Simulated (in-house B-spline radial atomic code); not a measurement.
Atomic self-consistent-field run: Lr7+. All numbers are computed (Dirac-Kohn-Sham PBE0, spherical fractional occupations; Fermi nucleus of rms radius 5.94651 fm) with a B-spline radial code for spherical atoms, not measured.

Command:
```bash
python run_scf.py task.json out
```
Settings (nuclear radius in fm, mass in u):
```
Z                103
configuration    [Rn] 5f10
hamiltonian      dirac
method           pbe0
spin_polarised   False
nucleus          fermi
rms_radius       5.94651
atomic_mass      266.11987
speed_of_light   137.035999084
```

Output (hartree, bohr):
```
 radial grid: 67 intervals, B-splines of order 8, outer radius 24.9351 bohr

 iter        energy (Eh)    residual
    1      -37673.431936    2.55e+00
    2      -37696.512128    8.79e-01
    3      -37709.763303    2.24e-01
    4      -37710.450012    6.72e-02
    5      -37710.511195    2.31e-02
    6      -37710.519479    5.16e-03
    7      -37710.519935    1.43e-03
    8      -37710.519999    1.01e-04
    9      -37710.519999    3.11e-06
   10      -37710.519999    1.80e-07

 total energy                    -37710.52000
 kinetic                           49624.2594
 electron-nucleus                -100183.5487
 Hartree                           13435.2011
 exact exchange                     -142.3688
 exchange-correlation               -444.0631

 first-order corrections (not in the total)
   Gaunt                            64.0670
   retardation                      -6.6412
   frequency dependence             -1.7235
   self-energy                      56.6589
   Uehling                         -17.1253
   Wichmann-Kroll                    1.0205
   recoil                            0.0411

 orbital      occ     eigenvalue          <r>       <r^2>       <1/r>     <1/r^3>       r_max    small
 1s1/2      2.000     -5644.5067    0.0114335 0.000187096     152.546           -    0.006497  1.67e-01
 2s1/2      2.000     -1107.9484    0.0470411  0.00269945     39.7121           -     0.04045  4.03e-02
 2p1/2      2.000     -1074.2081    0.0373439  0.00180131     39.8438           -     0.02773  4.06e-02
 2p3/2      4.000      -823.1669    0.0491872  0.00295354     26.0075       53673      0.0382  3.25e-02
 3s1/2      2.000      -293.3097     0.123335   0.0175905     14.2113           -      0.1151  1.40e-02
 3p1/2      2.000      -277.4641     0.114935   0.0155739     14.1544           -      0.1056  1.40e-02
 3p3/2      4.000      -217.8162     0.136052   0.0215644     10.4772     14019.5      0.1261  1.16e-02
 3d3/2      4.000      -193.0819     0.116561   0.0159552      10.375     2519.61      0.0961  1.15e-02
 3d5/2      6.000      -181.9222     0.122558   0.0175117     9.73273     1799.26      0.1013  1.10e-02
 4s1/2      2.000       -82.8900     0.265528   0.0797908     6.08801           -       0.255  5.32e-03
 4p1/2      2.000       -75.4071     0.261993    0.078341     5.98742           -      0.2499  5.22e-03
 4p3/2      4.000       -58.9478     0.301449    0.103272     4.73921     3944.63       0.288  4.31e-03
 4d3/2      4.000       -47.2012     0.294392   0.0998294     4.56633     682.274      0.2744  4.09e-03
 4d5/2      6.000       -44.3290     0.305524    0.107288     4.33924     472.016      0.2848  3.88e-03
 5s1/2      2.000       -22.6626     0.535767    0.321066     2.77614           -      0.5156  1.88e-03
 5p1/2      2.000       -19.4783     0.549519    0.339254     2.66778           -      0.5244  1.78e-03
 5p3/2      4.000       -15.0811     0.629478     0.44461     2.19284     1043.31      0.5984  1.44e-03
 4f5/2      6.000       -28.8603     0.286926   0.0954378     4.10629     124.015      0.2364  3.53e-03
 4f7/2      8.000       -28.0507     0.292196   0.0988197     4.02128     114.132      0.2408  3.44e-03
 5d3/2      4.000       -10.3834     0.679396    0.523147      1.9828     158.073      0.6283  1.21e-03
 5d5/2      6.000        -9.7240     0.705225    0.563435     1.89245     107.379      0.6508  1.14e-03
 6s1/2      2.000        -6.3204      1.11736      1.3882     1.22461           -       1.049  5.28e-04
 6p1/2      2.000        -5.2250      1.19947     1.60375     1.12811           -       1.113  4.59e-04
 6p3/2      4.000        -4.3175      1.38549     2.13439    0.941017     207.812       1.286  3.50e-04
 5f5/2      4.286        -4.3189     0.875084    0.893102     1.48391     18.5711      0.7366  7.39e-04
 5f7/2      5.714        -4.2020     0.893524    0.931179        1.45     16.7969      0.7503  7.12e-04
```

Cost of the run: 5.2 s on 1 thread of Arm Neoverse N1, with other jobs on the host.

For the Dirac Hamiltonian the kinetic term is c α·p + (β - 1)c².

Caution: exact exchange at fractional occupations of open shells leaves self-interaction of up to several eV.
